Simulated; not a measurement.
Cu(IH)(SMe) (C₄H₇CuN₂S), 15 atoms. Hardware: 4 threads of Arm Neoverse V2 on a shared host.

Correlated methods freeze 20 core orbitals.

Task: How many basis functions does each of these runs have, and roughly what does it cost? HSE06-D4/def2-TZVP, charge 0 singlet, energy, from earlier orbitals; PBE0-D4/def2-TZVP, charge 0 singlet, energy, from earlier orbitals; PBE0-D4/def2-SVP, charge 0 singlet, energy, from earlier orbitals; HF/STO-3G, charge 0 singlet, energy; r2SCAN-D4/def2-TZVP, charge 0 singlet, energy, from earlier orbitals; r2SCAN-D4/def2-SVP, charge 0 singlet, relaxation, 5 steps; PBE-D4/def2-SVP, charge 0 singlet, energy, from earlier orbitals; MP2/def2-TZVP, charge 0 singlet, energy, from earlier orbitals; RPA@PBE/def2-TZVP, charge 0 singlet, energy, from earlier orbitals; LC-ωPBE/def2-TZVP, charge 0 singlet, energy, from earlier orbitals; PBE-D4/def2-TZVP, charge 0 singlet, energy and forces, from earlier orbitals; B2PLYP/def2-TZVP, charge 0 singlet, energy, from earlier orbitals.

Result: Other jobs shared the machine, so times can vary by a factor of up to 3. A dash marks memory too small to be measured apart from the calling script's.

```
                                                                         run  functions  fitting or Cholesky vectors  wall time  peak host memory (GiB)
                                         HF/STO-3G, charge 0 singlet, energy         64                          779      0.9 s                       –
            PBE-D4/def2-SVP, charge 0 singlet, energy, from earlier orbitals        168                         1971      2.2 s                       –
           PBE0-D4/def2-SVP, charge 0 singlet, energy, from earlier orbitals        168                         1743        3 s                       –
          LC-ωPBE/def2-TZVP, charge 0 singlet, energy, from earlier orbitals        310                         2052      5.5 s                    0.83
PBE-D4/def2-TZVP, charge 0 singlet, energy and forces, from earlier orbitals        310                         2052      5.5 s                       –
         HSE06-D4/def2-TZVP, charge 0 singlet, energy, from earlier orbitals        310                         2151        8 s                     1.4
              MP2/def2-TZVP, charge 0 singlet, energy, from earlier orbitals        310                         2241      8.5 s                     1.1
        r2SCAN-D4/def2-TZVP, charge 0 singlet, energy, from earlier orbitals        310                         2052        9 s                    0.59
          PBE0-D4/def2-TZVP, charge 0 singlet, energy, from earlier orbitals        310                         2151        9 s                     1.4
           B2PLYP/def2-TZVP, charge 0 singlet, energy, from earlier orbitals        310                         2241       13 s                     1.2
          RPA@PBE/def2-TZVP, charge 0 singlet, energy, from earlier orbitals        310                         2241       14 s                     1.1
                   r2SCAN-D4/def2-SVP, charge 0 singlet, relaxation, 5 steps        168                         1971       16 s                       –
```
